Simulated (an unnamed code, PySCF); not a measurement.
Ga(H)(OH)2(OH2) (GaH5O3), SMILES O.[OH][GaH][OH] (of its parts, which are bonded in the computed structure), neutral, multiplicity 1. Atoms are numbered in the order given.

```xyz
9

Ga     0.3987    -0.1201    -0.1899
H      1.3193    -1.3130    -0.5893
O      0.6418     0.8824     1.3042
H      1.4827     0.7824     1.7571
O     -0.6430     0.7864    -1.3684
H     -0.4670     0.6381    -2.3007
O     -1.4385    -0.6492     0.7137
H     -1.9474    -0.1112     0.0789
H     -1.2744    -0.0602     1.4738
```
Charge 0, spin multiplicity 1.

Geometry optimised at PBE0-D3(BJ)/def2-SVP. The structure was generated by enumeration; whether it is a known compound was not checked. One conformer was computed; it need not be the lowest.

Two levels are set side by side: PBE-D3(BJ)/def2-SVP (unnamed code) and PBE0-D3(BJ)/def2-SVP (unnamed code). Each level has its own optimised geometry; the coordinates shown are those of the second. Frequencies come from the Hessian of PySCF at each geometry. Differences are taken from unrounded values.

```json
[
 {"quantity": "mean bond length (Å)", "PBE0-D3(BJ)": "1.397", "PBE-D3(BJ)": "1.416", "PBE-D3(BJ) minus PBE0-D3(BJ)": "0.019"},
 {"quantity": "bond Ga1–O3 (Å)", "PBE0-D3(BJ)": "1.816", "PBE-D3(BJ)": "1.837", "PBE-D3(BJ) minus PBE0-D3(BJ)": "0.022"},
 {"quantity": "bond Ga1–O5 (Å)", "PBE0-D3(BJ)": "1.815", "PBE-D3(BJ)": "1.837", "PBE-D3(BJ) minus PBE0-D3(BJ)": "0.022"},
 {"quantity": "bond Ga1–O7 (Å)", "PBE0-D3(BJ)": "2.115", "PBE-D3(BJ)": "2.161", "PBE-D3(BJ) minus PBE0-D3(BJ)": "0.047"},
 {"quantity": "bond Ga1–H2 (Å)", "PBE0-D3(BJ)": "1.559", "PBE-D3(BJ)": "1.567", "PBE-D3(BJ) minus PBE0-D3(BJ)": "0.008"},
 {"quantity": "bond O3–H4 (Å)", "PBE0-D3(BJ)": "0.960", "PBE-D3(BJ)": "0.973", "PBE-D3(BJ) minus PBE0-D3(BJ)": "0.013"},
 {"quantity": "bond O5–H6 (Å)", "PBE0-D3(BJ)": "0.960", "PBE-D3(BJ)": "0.973", "PBE-D3(BJ) minus PBE0-D3(BJ)": "0.013"},
 {"quantity": "bond O7–H8 (Å)", "PBE0-D3(BJ)": "0.975", "PBE-D3(BJ)": "0.991", "PBE-D3(BJ) minus PBE0-D3(BJ)": "0.016"},
 {"quantity": "bond O7–H9 (Å)", "PBE0-D3(BJ)": "0.975", "PBE-D3(BJ)": "0.991", "PBE-D3(BJ) minus PBE0-D3(BJ)": "0.016"},
 {"quantity": "highest harmonic wavenumber (cm⁻¹)", "PBE0-D3(BJ)": "3945", "PBE-D3(BJ)": "3761", "PBE-D3(BJ) minus PBE0-D3(BJ)": "-184"},
 {"quantity": "mean harmonic wavenumber (cm⁻¹)", "PBE0-D3(BJ)": "1242", "PBE-D3(BJ)": "1196", "PBE-D3(BJ) minus PBE0-D3(BJ)": "-46"},
 {"quantity": "zero-point energy (kcal/mol)", "PBE0-D3(BJ)": "37.28", "PBE-D3(BJ)": "35.90", "PBE-D3(BJ) minus PBE0-D3(BJ)": "-1.37"}
]
```

Exact exchange shortens and stiffens bonds; PBE has none. Differences between two approximate levels are no errors against the true value.
